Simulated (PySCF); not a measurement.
# Highest orbital energy against ionisation energy along the noble gases

Calculated with PySCF 2.14, no spin-orbit coupling. Each cell gives −ε(HOMO) / ΔSCF in eV; NIST values include spin-orbit coupling, (s) semi-empirical, (t) theoretical.

```csv
species,UHF,LDA,PBE,PBE0,r2SCAN,NIST (lowest levels)
"He⁺ (aug-cc-pVTZ, non-relativistic)",54.393 / 54.393,41.108 / 52.818,42.041 / 54.235,45.172 / 54.313,43.222 / 54.405,54.418 (t)
"Ne⁺ (aug-cc-pVTZ, non-relativistic)",42.099 / 39.266,31.259 / 41.430,31.262 / 41.147,34.238 / 41.008,32.043 / 41.136,40.963
"Ar⁺ (aug-cc-pV(T+d)Z, non-relativistic)",27.633 / 26.372,21.596 / 27.818,21.555 / 27.599,23.347 / 27.612,22.001 / 27.675,27.630
"Kr⁺ (aug-cc-pVTZ-PP with ECP10MDF, ECP)",24.220 / 23.240,19.126 / 24.552,19.001 / 24.255,20.573 / 24.308,19.445 / 24.397,24.360
"Xe⁺ (aug-cc-pVTZ-PP with ECP28MDF, ECP)",20.871 / 20.076,16.733 / 21.365,16.577 / 21.054,17.914 / 21.104,16.930 / 21.119,20.975 (s)
"Rn⁺ (aug-cc-pVTZ-PP with ECP60MDF, ECP)",19.570 / 18.848,15.795 / 20.168,15.599 / 19.829,16.849 / 19.869,15.913 / 19.824,18.99 ± 0.06 (t)
```

Task: How far is −ε(HOMO) from ΔSCF on average for each method, and why?

Result: UHF 1.10 eV; LDA -7.09 eV; PBE -7.01 eV; PBE0 -5.02 eV; r2SCAN -6.50 eV. Hartree-Fock orbital energies lack relaxation and so exceed the ΔSCF value; semilocal functionals have convex E(N) from self-interaction, so their HOMO lies far too high; exact exchange moves hybrids part of the way back.
